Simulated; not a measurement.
Values are calculated unless marked as measured or tabulated.
All-electron atom: Cm III in [Xe] 4f14 5d10 5f8 6s1 6p6 7p1 (not the ground configuration). Code: a radial shooting solver on a logarithmic mesh with Libxc functionals. Model: scalar-relativistic Kohn-Sham, exchange-only LDA, spin-polarised, spherical densities, finite nucleus; open shells are filled with parallel spins first (spin-orbit coupling, left out, can overturn this in heavy ions); Fermi nuclear charge, rms radius 5.8153 fm.

X-ray form factor f0, the Fourier transform of the density (f0(0) = 94):

| sin(theta)/lambda (1/angstrom) | f0 (electrons) |
|---|---|
| 0.05 | 92.772 |
| 0.1 | 89.670 |
| 0.15 | 85.634 |
| 0.2 | 81.187 |
| 0.25 | 76.616 |
| 0.3 | 72.174 |
| 0.4 | 64.276 |
| 0.5 | 57.796 |
| 0.6 | 52.395 |
| 0.8 | 43.792 |
| 1 | 37.311 |
| 1.25 | 31.103 |
| 1.5 | 26.103 |
| 2 | 18.849 |

Cost: the run behind this took 0.45 s (wall time) on one thread (processor not recorded).
